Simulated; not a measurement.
The numbers below are computed, except where a source is named.
Question: Species: neutral meitnerium. Configuration: [Hg] 5f14 6p5 6d8 7s2 (a chosen configuration; the ground configuration is not known). Code: a radial shooting solver on a logarithmic mesh with Libxc functionals. Model: Dirac Kohn-Sham, BLYP, spin-unpolarised, spherical densities, point nucleus; open shells are shared between the two j in proportion to 2j + 1. Some entries of the table are withheld. Estimate them.

orbital,occ.,eigenvalue (hartree),r(max) (bohr),<1/r> (bohr^-1)
1s1/2,2,-6576.397,0.005604,178.2
2s1/2,2,-1318.632,0.03629,47.15
2p1/2,2,-1276.113,(1),46.78
2p3/2,4,-932.8896,(2),27.83
3s1/2,2,-350.1763,0.1042,16.54
3p1/2,2,-331.3216,0.09536,16.35
3p3/2,4,-248.8123,0.1178,11.29
3d3/2,4,(3),0.08923,11.20
3d5/2,6,(4),0.09477,10.41
4s1/2,2,-98.28246,0.2310,7.021
4p1/2,2,-89.48596,0.2260,6.875
4p3/2,4,-66.24470,0.2673,5.157
4d3/2,4,-53.30269,0.2534,4.988
4d5/2,6,-49.46298,0.2641,4.709
4f5/2,6,-32.44534,0.2168,4.491
4f7/2,8,-31.32918,0.2214,4.387
5s1/2,2,-24.68008,0.4624,3.222
5p1/2,2,-20.88899,0.4689,3.095
5p3/2,4,-14.39051,0.5477,2.429
5d3/2,4,-9.08115,0.5690,2.222
5d5/2,6,-8.15249,0.5918,2.106
6s1/2,2,-4.19712,0.9301,1.402
6p1/2,1.66667,-2.91035,0.9855,1.279
5f5/2,6,-1.99234,0.6491,1.704
5f7/2,8,-1.81088,0.6623,1.659
6p3/2,3.33333,-1.65467,1.185,0.9922
7s1/2,2,-0.30614,2.242,0.4826
6d3/2,3.2,-0.29159,(5),0.7070
6d5/2,4.8,-0.20518,(6),0.6461
7p1/2,0,-0.09255,2.805,0.3525

Answer: 
(1) 2p1/2 r(max) (bohr): 0.02420
(2) 2p3/2 r(max) (bohr): 0.03572
(3) 3d3/2 eigenvalue (hartree): -221.9626
(4) 3d5/2 eigenvalue (hartree): -207.4589
(5) 6d3/2 r(max) (bohr): 1.467
(6) 6d5/2 r(max) (bohr): 1.563

Time and hardware: the calculation behind this took 0.25 s of wall time on one thread (processor not recorded).
